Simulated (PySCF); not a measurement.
Cards and structures have been mixed up. Pair them.

Structures:
1. `C#CCC(=O)O[SiH2]C=C`
2. `[CH2]C[C@H](C)N` [radical]
3. `Cl[CH2][GeH3]`
4. `CCCB(P)C`
5. `[H][Ga]([H])[CH2]CC`

Card P (geometry PBE0-D3(BJ)/def2-SVP):
* Rotational constants A, B, C: 20.554, 2.078, 1.957 GHz
* Static isotropic polarisability (B3LYP/def2-SVPD): 60.3 au
* Point group: Cs
* Lowest triplet excitation (Tamm–Dancoff) (TDA B3LYP/def2-SVPD): 5.88 eV
* Isotropic shieldings of nuclei other than C and H, by class (GIAO PBE0/pcSseg-1): 905 (1 Cl), 1538 (1 Ge) ppm
* Strongest line among the 10 lowest singlet transitions (TDDFT B3LYP/def2-SVPD): S4 at 7.42 eV (167 nm, f = 0.063)

Card Q (geometry GFN2-xTB):
- Rotational constants A, B, C: 3.954, 0.638, 0.592 GHz
- Static isotropic polarisability (PBE0/def2-SVPD): 99.6 au
- Lowest singlet excitation (TDDFT PBE0/def2-SVPD): 5.63 eV (220 nm, f = 0.015)
- 13C chemical shifts (computed TMS as zero) by class (GIAO PBE0/pcSseg-1): 174.1 (1 C), 143.1 (1 C), 140.9 (1 C), 81.9 (1 C), 78.7 (1 C), 30.3 (1 C) ppm
- Point group: C1
- HOMO energy (PBE0/def2-SVPD): -7.86 eV

Card R (geometry PBE0-D3(BJ)/def2-SVP):
* Rotational constants A, B, C: 5.009, 1.189, 0.996 GHz
* Static isotropic polarisability (CAM-B3LYP/def2-SVPD): 92.7 au
* Dipole moment (CAM-B3LYP/def2-SVPD): 1.23 D
* Point group: C1
* 13C chemical shifts (computed TMS as zero) by class (GIAO KT2/pcSseg-1): 38.5 (1 C), 23.2 (1 C), 19.5 (1 C), 13.9 (1 C) ppm
* Isotropic shieldings of nuclei other than C and H, by class (GIAO KT2/pcSseg-1): 11 (1 B), 507 (1 P) ppm

Card S (geometry PBE0-D3(BJ)/def2-SVP):
* Rotational constants A, B, C: 7.859, 3.583, 2.739 GHz
* Isotropic g value (unrestricted B3LYP/IGLO-III on C N, pcH-1 on H, mean-field spin–orbit): 2.00271
* Point group: C1
* Largest isotropic hyperfine couplings (means over sets of like nuclei) (unrestricted B3LYP/IGLO-III on C N, pcH-1 on H): 13C +87.5, 13C +71.9, 1H -63.7 (×2), 1H +60.1, 13C -31.9 MHz

Card T (geometry PBE0-D3(BJ)/def2-SVP):
* Rotational constants A, B, C: 21.060, 1.601, 1.565 GHz
* Static isotropic polarisability (CAM-B3LYP/def2-SVPD): 69.2 au
* Strongest line among the 15 lowest singlet transitions (TDDFT CAM-B3LYP/def2-SVPD): S6 at 7.74 eV (160 nm, f = 0.278)
* Dipole moment (CAM-B3LYP/def2-SVPD): 0.78 D
* Lowest singlet excitation (TDDFT CAM-B3LYP/def2-SVPD): 4.73 eV (262 nm, f = 0.003)
* Isotropic shieldings of nuclei other than C and H, by class (GIAO B3LYP/pcSseg-1 (pcSseg-2 on Ga)): 1068 (1 Ga) ppm
* Lowest triplet excitation (Tamm–Dancoff) (TDA CAM-B3LYP/def2-SVPD): 4.39 eV

Species are written as SMILES; each is one conformer at its optimised geometry, gas phase, non-relativistic unless stated. Electronic properties by PySCF. Hyperfine couplings of like nuclei are means over topologically equivalent atoms, whose single values can differ widely in one geometry; on GFN2-xTB geometries they can lie far from the values at a DFT minimum. NMR classes are plain means over equivalent atoms (diastereotopic ones count apart unless rotation or inversion swaps them), as if these changed places fast.

Which card belongs to which structure?

P = 3, Q = 1, R = 4, S = 2, T = 5. What ties each card to its structure:
- 1 (card Q), C6H8O2Si, monoisotopic mass 140.0 u, 9 heavy atoms: 6 C in 6 classes; the least shielded carbon (174.1 ppm) is a carbonyl carbon; an asymmetric top with C = 0.592 GHz, the lowest such constant on the cards; polarisability 99.6 au for 74 electrons.
- 2 (card S), C4H10N, monoisotopic mass 72.1 u, 5 heavy atoms: an asymmetric top with C = 2.739 GHz, the highest such constant on the cards; an open shell with its largest isotropic coupling to 13C.
- 3 (card P), CH5ClGe, monoisotopic mass 125.9 u, 3 heavy atoms: point group Cs; an asymmetric top with C = 1.957 GHz; polarisability 60.3 au for 60 electrons.
- 4 (card R), C4H12BP, monoisotopic mass 102.1 u, 6 heavy atoms: 4 C in 4 classes; the least shielded carbon (38.5 ppm) is an sp3 carbon bound to boron; an asymmetric top with C = 0.996 GHz; polarisability 92.7 au for 56 electrons; dipole 1.23 D.
- 5 (card T), C3H9Ga, monoisotopic mass 114.0 u, 4 heavy atoms: a nearly prolate symmetric top with C = 1.565 GHz; polarisability 69.2 au for 58 electrons; dipole 0.78 D.

Cost: 13 timed runs behind this (inputs of 8 to 18 atoms) took 9.4 s to 2.8 min of wall time each (median 47 s), on one thread of various AMD EPYC and Arm Neoverse processors (where recorded). Of these: B3LYP/pcSseg-1 Ga:pcSseg-2 NMR shielding (13 atoms), 18 s; TDDFT B3LYP/def2-SVPD (8 atoms), 26 s; PBE0/pcSseg-1 NMR shielding (2 runs, 8 to 17 atoms), 9.4 to 84 s each; PBE0-D3(BJ)/def2-SVP geometry optimisation (4 runs, 8 to 18 atoms), 13 s to 2.8 min each; TDDFT CAM-B3LYP/def2-SVPD (2 runs, 13 to 18 atoms), 42 s to 2.7 min each; TDDFT PBE0/def2-SVPD (17 atoms), 2 min. This isn't a like-for-like benchmark. Some hosts were shared with other jobs, which can slow a run.
